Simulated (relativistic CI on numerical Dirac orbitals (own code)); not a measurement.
# Energy levels of Ac81+

Calculated at this level of theory: Dirac-Coulomb-Breit CI, orbitals from a KLI potential per configuration, a model potential for QED, unscaled Slater integrals (own radial code, finite nucleus).

Configurations in the expansion (outside the closed core 1s2): 2s²2p⁴, 2s2p⁵, 2p⁶, 2s²2p³3s, 2p⁵3s, 2s²2p³3p, 2p⁵3p, 2s²2p³3d, 2p⁵3d, 2s2p⁴3s, 2s2p⁴3p, 2s2p⁴3d, 2s²2p³4s, 2s²2p³4p, 2s²2p³4d, 2s²2p³4f, 2s²2p²3s², 2s²2p²3s3p, 2s²2p³5s, 2s²2p²3s3d, 2s²2p³5p, 2s²2p²3p², 2s²2p³5d, 2s²2p³5f, 2s2p⁴4s, 2s²2p³5g, 2s²2p²3p3d, 2s2p⁴4p, 2s2p⁴4d, 2s2p⁴4f, 2s2p³3s², 2s²2p²3d², 2s2p³3s3p, 2s2p³3s3d, 2s2p³3p², 2s2p³3p3d. Levels of other configurations are missing.

```
No.    Configuration  Term  J   E (eV)    %  Next component (%)  Landé g
 41  2s2p⁴(1S)<2S>3s    ³S  1  16434.5   66               20 ⁵P    1.956
 42  2s2p⁴(3P)<2P>3s    ¹P  1  16445.0   35               34 ³D    0.949
 43  2s2p⁴(3P)<2P>3s    ³P  2  16455.5   58               19 ¹D    1.338
 44  2s2p⁴(3P)<4P>3p   ³D°  3  16464.6   41              23 ⁵D°    1.287
 45  2s2p⁴(3P)<4P>3p   ⁵P°  2  16465.1   29              26 ³P°    1.549
 46  2s2p⁴(1S)<2S>3s    ¹S  0  16485.9   65               34 ³P         
 47  2s2p⁴(1S)<2S>3p   ³P°  1  16604.1   50              24 ¹P°    1.292
 48  2s2p⁴(3P)<2P>3p   ³P°  1  16605.8   33              22 ³D°    1.283
 49  2s2p⁴(1S)<2S>3p   ³P°  0  16605.9   77              20 ⁵D°         
 50  2s2p⁴(3P)<2P>3p   ³D°  2  16607.0   30              26 ³F°    1.023
 51       2p³(4S°)3p    ⁵P  3  16943.9   55               23 ³F    1.362
 52       2p³(4S°)3p    ³P  0  16945.0  100                             
 53       2p³(4S°)3p    ³P  2  16947.2   39               30 ³D    1.406
 54       2p³(2D°)3p    ¹P  1  16961.5   53               26 ³D    0.937
 55       2p³(2D°)3p    ³F  4  16965.1  100                        1.206
 56       2p³(2D°)3p    ³D  3  16966.1   71               26 ¹F    1.193
 57       2p³(2D°)3p    ³P  1  17017.0   78               11 ¹P    1.442
 58       2p³(2D°)3p    ¹D  2  17028.2   51               31 ³P    1.118
 59       2p³(2P°)3p    ³P  1  17058.1   52               27 ³S    1.488
 60       2p³(2P°)3p    ³D  2  17058.8   42               37 ¹D    1.125
 61       2p³(4S°)3d   ⁵D°  1  17105.3   48              37 ³D°    1.034
 62       2p³(2D°)3d   ³F°  2  17106.3   41              35 ⁵D°    1.034
 63       2p³(4S°)3d   ⁵D°  0  17108.3   55              24 ³P°         
 64       2p³(2D°)3d   ³G°  3  17111.1   42              26 ³D°    1.046
 65       2p³(2D°)3d   ³G°  4  17123.2   50              39 ¹G°    1.007
 66       2p³(2D°)3d   ³F°  3  17142.9   39              28 ³D°    1.106
 67       2p³(2D°)3d   ³D°  2  17147.2   40              29 ³P°    1.178
 68       2p³(2D°)3d   ³P°  1  17154.4   47              32 ³S°    1.423
 69       2p³(2P°)3d   ³F°  2  17199.9   71              19 ¹D°    0.752
 70       2p³(2P°)3d   ³D°  1  17226.6   49              33 ¹P°    0.846
 71       2p³(4S°)3d   ⁵D°  4  17320.2   54              22 ³G°    1.278
 72       2p³(2D°)3d   ³D°  3  17324.0   50              28 ⁵D°    1.295
 73       2p³(2D°)3d   ³F°  4  17344.1   74              24 ¹G°    1.152
 74       2p³(2D°)3d   ³G°  5  17345.4  100                        1.161
 75       2p³(4S°)3d   ³D°  1  17349.6   53              21 ¹P°    0.854
 76       2p³(2D°)3d   ¹S°  0  17360.8   57              43 ³P°         
 77       2p³(4S°)3d   ³D°  2  17372.7   64              14 ³P°    1.209
 78       2p³(2D°)3d   ³S°  1  17385.4   42              35 ¹P°    1.347
 79       2p³(2D°)3d   ¹F°  3  17389.9   48              38 ³D°    1.104
 80       2p³(2D°)3d   ¹D°  2  17392.9   52              38 ³P°    1.129
 81  2s2p⁴(3P)<4P>3p   ⁵D°  4  17427.3   67              31 ³F°    1.375
 82  2s2p⁴(3P)<4P>3p   ³D°  3  17430.9   48              36 ⁵P°    1.378
 83       2p³(2P°)3d   ³P°  2  17433.3   47              35 ³D°    1.277
 84       2p³(2P°)3d   ³F°  3  17437.4   43              33 ¹F°    1.083
 85  2s2p⁴(3P)<4P>3p   ³S°  1  17444.7   36              35 ³P°    1.540
 86  2s2p⁴(3P)<4P>3p   ³P°  2  17485.1   43              19 ¹D°    1.354
 87  2s2p⁴(1D)<2D>3p   ³P°  0  17569.7   62              35 ¹S°         
 88  2s2p⁴(3P)<2P>3p   ³D°  3  17572.8   57              18 ³F°    1.229
 89  2s2p⁴(1S)<2S>3p   ³P°  2  17576.8   50              17 ¹D°    1.400
 90  2s2p⁴(1S)<2S>3p   ¹P°  1  17585.9   42              27 ³P°    1.150
 91  2s2p⁴(3P)<4P>3d    ⁵D  2  17586.2   31               24 ³D    1.369
 92  2s2p⁴(3P)<4P>3d    ⁵D  3  17587.7   29               22 ³F    1.250
 93  2s2p⁴(3P)<4P>3d    ³F  4  17588.9   42               25 ⁵F    1.183
 94  2s2p⁴(3P)<4P>3d    ⁵P  1  17590.1   48               20 ³P    1.864
 95  2s2p⁴(3P)<2P>3p   ³P°  2  17592.4   60              20 ³D°    1.349
 96  2s2p⁴(3P)<2P>3p   ¹P°  1  17632.6   36              22 ³P°    1.176
 97  2s2p⁴(1S)<2S>3d    ³D  1  17716.3   76                7 ⁵D    0.668
 98  2s2p⁴(1S)<2S>3d    ³D  2  17726.0   42               30 ¹D    1.014
 99  2s2p⁴(3P)<2P>3d    ³F  3  17726.8   31               29 ³G    0.968
100  2s2p⁴(3P)<2P>3d    ³P  0  17732.8   78               15 ⁵D         
101  2s2p⁴(1S)<2S>3d    ³D  2  17735.5   36               28 ³F    1.049
102  2s2p⁴(1S)<2S>3d    ³D  1  17741.1   41               26 ³P    0.788
103  2s2p⁴(3P)<4P>3d    ⁵F  5  17796.0   68               32 ³G    1.298
104  2s2p⁴(1D)<2D>3d    ³F  4  17802.0   48               37 ⁵D    1.297
105  2s2p⁴(3P)<4P>3d    ³P  0  17839.8   71               26 ¹S         
106  2s2p⁴(3P)<4P>3d    ³D  3  17846.5   43               16 ¹F    1.259
107  2s2p⁴(3P)<4P>3d    ³P  1  17846.8   46               18 ¹P    1.376
108  2s2p⁴(3P)<4P>3d    ³P  2  17861.4   34               26 ³D    1.294
109       2p³(2P°)4s   ³P°  2  17886.4   49              23 ⁵S°    1.462
110       2p³(2P°)4s   ¹P°  1  17890.1   33              28 ³D°    1.113
```

Energies count from the lowest computed level; ° marks odd parity. Percentages are summed over parent terms; the parents shown are those of the largest component, closed shells are left out there, and <> holds an intermediate term.

The mean weight of the leading LS term, summed over parents, in these 70 levels is 52 %, and that of the leading jj configuration (from the same eigenvectors) 99 %, so jj coupling describes them better and the LS labels are nominal.

At this charge energies of transitions that change n are usually good to better than 1 %, and those within a shell (Δn = 0) to a few per cent.

LS names give the leading component of a level, which can be under half, so a name can repeat, a term be missing and a line seem to break the LS rules.

Cost: the run behind this took 7.4 s of wall time on one thread (processor not recorded).
